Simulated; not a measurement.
Reactions of `CO[SiH2][Se]C`.

Isolated molecules relaxed with PBE0-D4/def2-TZVP; ΔE leaves out vibrations. CCSD(T)/CBS adds triple-zeta CCSD(T) − MP2 to the extrapolated MP2 energy (def2 sets, frozen cores). This one scheme is used for every species, atoms too. Functionals use def2-TZVPP. No spin–orbit coupling; open shells (•) take unrestricted orbitals. Spin–orbit coupling would lower the free atoms: a little for C, O, Si; clearly for Se. Bonds to Se are less sure, by a few kJ/mol each and by 10 to 20 or more in all where they break to atoms, as the def2 sets lack core-valence functions. Scalar relativity is left out up to krypton. Each species was taken in one conformer, which may not be the lowest.

```tsv
reaction	CCSD(T)/CBS(def2) (eV)
`CO[SiH2][Se]C` → 2 C• + 8 H• + O• + Se• + Si•	48.02
`CO[SiH2][Se]C` → `[CH2]` (triplet) + `CO[SiH2][SeH]`	?
`CO[SiH2][Se]C` → `C[Se][SiH3]` + `C=O`	?
`CO[SiH2][Se]C` + HCl → `CO[SiH2]Cl` + `C[SeH]`	-0.40
`CO[SiH2][Se]C` + `C[SeH]` → `C[Se][SiH2][Se]C` + CH₃OH	0.30
`CO[SiH2][Se]C` + H₂ → `C[SeH]` + `CO[SiH3]`	0.57
`CO[SiH2][Se]C` + PH₃ → `C[Se]P` + `CO[SiH3]`	?
`CO[SiH2][Se]C` + H₂O → `C[Se][SiH2]O` + CH₃OH	0.11
`CO[SiH2][Se]C` → `[CH2]` (triplet) + `C[Se][SiH2]O`	3.99
`CO[SiH2][Se]C` + silanol → `CO[SiH2]O[SiH3]` + `C[SeH]`	-0.61
```

(1) Fill in the missing values. (An estimate is asked.)

Largest T1 diagnostic: 0.015, for `C=O`.

Answers

(1) Computed: `CO[SiH2][Se]C` → `[CH2]` (triplet) + `CO[SiH2][SeH]`: +4.51 eV; `CO[SiH2][Se]C` → `C[Se][SiH3]` + `C=O`: +2.13 eV; `CO[SiH2][Se]C` + PH₃ → `C[Se]P` + `CO[SiH3]`: +0.55 eV.

Wall-clock times of runs on species here (2 to 13 atoms): PBE0-D4/def2-TZVPP single point (18 runs), 0.05 to 7 s each on 2 to 4 threads, plus one NVIDIA H100 GPU for 2 of the runs; PBE0-D4/def2-TZVP vibrational analysis (15 runs), 0.15 s to 4 min each on 2 to 4 threads. They ran on various AMD EPYC and Arm Neoverse processors (where recorded). Some hosts and some GPUs were shared with other jobs. The program was a development build.
